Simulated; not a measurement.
Reactions of `[CH3][Nb](=[O])([F])[F]`.

Gas-phase electronic energies from the program, PBE0-D4/def2-TZVP geometries. CBS: MP2 limit from def2 TZ/QZ plus the TZ coupled-cluster correction, frozen cores. This one scheme is used for every species. Functionals use def2-TZVPP. B3LYP here is the variant with VWN-RPA as its local correlation; programs differ in this. Elements past krypton have def2 core potentials. For Nb outer-core shells are correlated without core-valence functions, which leaves a few kJ/mol of doubt a bond. One conformer a species, not always the lowest.

| reaction | CCSD(T)/CBS(def2) (kJ/mol) |
| --- | --- |
| `[CH3][Nb](=[O])([F])[F]` + H₂O → `[O]=[Nb]([OH])([F])[F]` + CH₄ | -148 |
| `[CH3][Nb](=[O])([F])[F]` + HCl → `[O]=[Nb]([F])([F])[Cl]` + CH₄ | ? |
| `[CH3][Nb](=[O])([F])[F]` + H₂O → `[CH3][Nb](=[O])([OH])[F]` + H–F | 26 |
| `[CH3][Nb](=[O])([F])[F]` + HCl → `[CH3][Nb](=[O])([F])[Cl]` + H–F | ? |
| `[CH3][Nb](=[O])([F])[F]` + NH₃ → `[CH3][Nb]([NH2])(=[O])[F]` + H–F | 68 |
| `[CH3][Nb](=[O])([F])[F]` + H–F → `[O]=[Nb]([F])([F])[F]` + CH₄ | -170 |
| `[CH3][Nb](=[O])([F])[F]` + `C[O][Al]([Cl])[Cl]` → `[CH3][Nb](=[O])([F])[Cl]` + `C[O][Al]([F])[Cl]` | -17 |

Task: Fill in the missing values. (Estimate.)

Result: the program gave: `[CH3][Nb](=[O])([F])[F]` + HCl → `[O]=[Nb]([F])([F])[Cl]` + CH₄: -166.3 kJ/mol; `[CH3][Nb](=[O])([F])[F]` + HCl → `[CH3][Nb](=[O])([F])[Cl]` + H–F: +1.3 kJ/mol.

Largest T1 diagnostic: 0.022, for `[O]=[Nb]([OH])([F])[F]`.

Wall times of runs on species here (2 to 10 atoms): PBE0-D4/def2-TZVPP single point (14 runs), 0.15 to 10 s each; PBE0-D4/def2-TZVP relaxation (14 runs), 0.65 to 71 s each; PBE0-D4/def2-TZVP vibrational analysis (14 runs), 0.8 s to 3.5 min each; CCSD(T)/def2-TZVPP single point (14 runs), 0.25 s to 5.4 min each. They ran on 2 to 4 threads of various AMD EPYC, Arm Neoverse and Intel Xeon processors (where recorded). Some hosts were shared with other jobs. The program was a development build.
